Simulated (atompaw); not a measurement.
# Cutoff test, No (Z = 102), PAW (atompaw)

```
Element                 : nobelium
Generator               : atompaw 4.2.0.5
Type                    : PAW
Functional              : PBE
Relativity              : scalar-relativistic
Frozen core             : [Xe] 4f14 5d10
Valence charge          : 24
Reference configuration : 5f14 6s2 6p6 6d0 7s0 7p0 (charge +2)
Partial waves           : 6s (bound): rc 1.60 bohr; 7s (bound, empty): rc 2.15 bohr; 6p (bound): rc 1.80 bohr; 7p (bound, empty): rc 3.00 bohr; 6d (bound, empty): rc 3.00 bohr; 6d channel at 1.15 Ry: rc 3.00 bohr; 5f (bound): rc 1.05 bohr; 5f channel at -1.05 Ry: rc 1.05 bohr
Local potential         : bessel scheme, radius 2.35 bohr
Core correction         : smooth core density matched at 1.60 bohr
Augmentation charge     : sinc compensation charge, radius 2.45 bohr; PAW radius 3.00 bohr; waves and projectors: custom rrkj vanderbiltortho
```

The pseudo-atom Hamiltonian at the reference potential is diagonalised in spherical Bessel functions j_l(qr) that vanish at 20 bohr, with q² up to the cutoff. All-electron valence levels (Ry): 6s -5.8253, 7s -1.1876, 6p -2.9954, 7p -0.7431, 6d -0.9481, 5f -1.5382.

Q: How do the lowest levels (Ry) of each channel move with the cutoff, and are there ghosts?

A:

```csv
cutoff (Ry),s #1,s #2,p #1,p #2,p #3,d #1,d #2,f #1,f #2,Σ f·Δε (mRy)
8,-5.7080,-1.1026,-2.3733,-0.7429,-0.3350,-0.9395,-0.3650,-0.2925,-0.1699,21408.2
15,-5.8081,-1.1689,-2.9689,-0.7431,-0.3352,-0.9479,-0.3658,-0.2969,-0.1740,17572.0
25,-5.8250,-1.1873,-2.9950,-0.7431,-0.3352,-0.9481,-0.3658,-0.3009,-0.1776,17326.4
35,-5.8251,-1.1874,-2.9952,-0.7431,-0.3352,-0.9481,-0.3658,-0.3073,-0.1834,17235.2
50,-5.8253,-1.1875,-2.9953,-0.7431,-0.3352,-0.9481,-0.3658,-0.3697,-0.2254,16359.6
70,-5.8253,-1.1875,-2.9954,-0.7431,-0.3352,-0.9481,-0.3658,-1.0248,-0.2771,7188.8
100,-5.8253,-1.1876,-2.9954,-0.7431,-0.3352,-0.9481,-0.3658,-1.5059,-0.2823,453.5
140,-5.8253,-1.1876,-2.9954,-0.7431,-0.3352,-0.9481,-0.3658,-1.5356,-0.2825,37.0
180,-5.8253,-1.1876,-2.9954,-0.7431,-0.3352,-0.9481,-0.3658,-1.5373,-0.2825,13.7
260,-5.8253,-1.1876,-2.9954,-0.7431,-0.3352,-0.9481,-0.3658,-1.5381,-0.2825,2.4
400,-5.8253,-1.1876,-2.9954,-0.7431,-0.3352,-0.9481,-0.3658,-1.5383,-0.2825,0.0
```

Result: no extra level below or beside the all-electron valence levels (s, p, d, f tested); 10 mRy is reached at 200 Ry and 1 mRy at 300 Ry.

The atompaw run behind this took 14 s on one thread (processor not recorded).
